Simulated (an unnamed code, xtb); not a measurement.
Ligand exchange: BH2Br + SnH3(NH2) → BH2(NH2) + SnH3Br

Species: BH2Br `BBr`, singlet; SnH3(NH2), singlet; BH2(NH2), singlet; SnH3Br `[Br][SnH3]`, singlet. The partners trade Br for NH2: B–Br and Sn–NH2 bonds give way to B–NH2 and Sn–Br.

Shapes, held fixed at every level: PBE0-D4/def2-TZVP. Programs: unnamed code, xtb 6.7.1. The zero-point and thermal change to 298 K, harmonic and unscaled (PBE0-D4/def2-TZVP), is +7.5 kJ/mol.

```json
{"level": "GFN1-xTB", "kind": "semi-empirical", "ΔH(298 K) (kJ/mol)": "-178.1", "less CCSD(T)/def2-TZVPP": "-18.5", "core time (sum over the molecules)": "–"}
{"level": "HF/def2-SVP", "kind": "Hartree–Fock", "ΔH(298 K) (kJ/mol)": "-192.8", "less CCSD(T)/def2-TZVPP": "-33.2", "core time (sum over the molecules)": "–"}
{"level": "SPW92/def2-TZVPP", "kind": "LDA", "ΔH(298 K) (kJ/mol)": "-178.1", "less CCSD(T)/def2-TZVPP": "-18.5", "core time (sum over the molecules)": "5.8 s"}
{"level": "PBE-D4/def2-TZVPP", "kind": "GGA", "ΔH(298 K) (kJ/mol)": "-169.5", "less CCSD(T)/def2-TZVPP": "-9.9", "core time (sum over the molecules)": "11 s"}
{"level": "B3LYP-D4/def2-TZVPP", "kind": "global hybrid", "ΔH(298 K) (kJ/mol)": "-175.0", "less CCSD(T)/def2-TZVPP": "-15.4", "core time (sum over the molecules)": "16 s"}
{"level": "wB97X-V/def2-TZVPP", "kind": "range-separated hybrid", "ΔH(298 K) (kJ/mol)": "-169.9", "less CCSD(T)/def2-TZVPP": "-10.3", "core time (sum over the molecules)": "39 s"}
{"level": "B2PLYP/def2-TZVPP", "kind": "double hybrid", "ΔH(298 K) (kJ/mol)": "-170.0", "less CCSD(T)/def2-TZVPP": "-10.4", "core time (sum over the molecules)": "22 s"}
{"level": "CCSD/def2-SVP", "kind": "coupled cluster or CI", "ΔH(298 K) (kJ/mol)": "-183.5", "less CCSD(T)/def2-TZVPP": "-23.9", "core time (sum over the molecules)": "–"}
{"level": "CCSD(T)/def2-TZVPP", "kind": "coupled cluster or CI", "ΔH(298 K) (kJ/mol)": "-159.6", "less CCSD(T)/def2-TZVPP": "0.0", "core time (sum over the molecules)": "99 s"}
```

The highest level, CCSD(T)/def2-TZVPP, gives ΔH(298 K) = -159.6 kJ/mol; the levels span -192.8 to -159.6. The column of differences is taken from that level and isn't an error. No measured value is set beside it here. For atoms past krypton def2 sets carry core potentials with scalar relativity. Relativity is left out for Br. Outer-core shells of Br, Sn are correlated in most correlated rows, in sets that cover them unevenly. CCSD(T)/def2-TZVPP lies outside the range of all other levels here, so it shouldn't be taken on trust. Core time is wall time times threads, on shared x86 and Arm servers, and rough.

Time and hardware: 40 timed runs behind this, on 1 to 2 threads of various Arm Neoverse and Intel Xeon processors (where recorded). For example: PBE-D4/def2-TZVPP single point in the unnamed code (4 runs, 4 to 7 atoms), 0.7 to 1.9 s each on 2 threads; wB97X-V/def2-TZVPP single point in the unnamed code (4 runs, 4 to 7 atoms), 1.8 to 6.5 s each on 2 threads; PBE0-D4/def2-TZVP vibrational analysis in the unnamed code (4 runs, 4 to 7 atoms), 9 to 56 s each on 2 threads. The times give a sense of scale, and aren't a controlled comparison. Some hosts were shared, and the unnamed code was a development build.
